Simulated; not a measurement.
Reactions of C4H11AlO, SMILES `CC(C)(C)[O][AlH2]`.

Isolated molecules relaxed with PBE0-D4/def2-TZVP; ΔE leaves out vibrations. CCSD(T)/CBS is the MP2 limit (def2-TZVPP, def2-QZVPP) plus CCSD(T) − MP2 in def2-TZVPP, frozen cores. This one scheme is used for every species. Functionals use def2-TZVPP. B3LYP here is the variant with VWN-RPA as its local correlation; programs differ in this. Elements past krypton have def2 core potentials. For Se, Sn outer-core shells are correlated without core-valence functions, which leaves a few kJ/mol of doubt a bond. Scalar relativity is left out up to krypton. Each species was taken in one conformer, which may not be the lowest. Close contacts that the SMILES don't draw, and that count in the energies: Al···F 2.00 Å in `FC[S][AlH2]`.

| reaction | CCSD(T)/CBS(def2) (kJ/mol) |
| --- | --- |
| `CC(C)(C)[O][AlH2]` + `O[SiH2][AlH2]` → `[AlH2][O][SiH2][AlH2]` + tert-butanol | -24 |
| `CC(C)(C)[O][AlH2]` + `N[SiH2]O[SiH3]` → `[AlH2][NH][SiH2]O[SiH3]` + tert-butanol | 29 |
| `CC(C)(C)[O][AlH2]` + `[OH][SnH2][SH]` → `C[O][SnH2][SH]` + `CC(C)[O][AlH2]` | 81 |
| `CC(C)(C)[O][AlH2]` + H₂S → CH₃SH + `CC(C)[O][AlH2]` | ? |
| `CC(C)(C)[O][AlH2]` + `C=C(N)[SiH3]` → `C=C([SiH3])[NH][AlH2]` + tert-butanol | ? |
| `CC(C)(C)[O][AlH2]` + `C[SeH]` → `C[Se][AlH2]` + tert-butanol | 12 |
| `CC(C)(C)[O][AlH2]` + ethanol → `CC[O][AlH2]` + tert-butanol | ? |
| `CC(C)(C)[O][AlH2]` + `C[NH][AlH2]` → `C[N](C)[AlH2]` + `CC(C)[O][AlH2]` | 45 |
| `CC(C)(C)[O][AlH2]` + `BNCC` → `BN(CC)C(C)(C)C` + `[OH][AlH2]` | -3 |
| `CC(C)(C)[O][AlH2]` + `FCS` → `FC[S][AlH2]` + tert-butanol | 13 |

Q: Fill in the missing values. (An estimate is asked.)

A: The calculation gave: `CC(C)(C)[O][AlH2]` + H₂S → CH₃SH + `CC(C)[O][AlH2]`: +31.0 kJ/mol; `CC(C)(C)[O][AlH2]` + `C=C(N)[SiH3]` → `C=C([SiH3])[NH][AlH2]` + tert-butanol: +35.8 kJ/mol; `CC(C)(C)[O][AlH2]` + ethanol → `CC[O][AlH2]` + tert-butanol: -1.7 kJ/mol.

Largest T1 diagnostic: 0.013, for `[OH][SnH2][SH]`.

Wall times of runs on species here (3 to 24 atoms): PBE0-D4/def2-TZVPP single point (24 runs), 0.25 to 11 s each on 2 to 4 threads, plus one NVIDIA H100 GPU for 2 of the runs; PBE0-D4/def2-TZVP vibrational analysis (19 runs), 2.9 s to 5.2 min each on 2 to 4 threads. They ran on various AMD EPYC, Arm Neoverse and Intel Xeon processors (where recorded). Some hosts and some GPUs were shared, so the times are rough. The program was a development build.
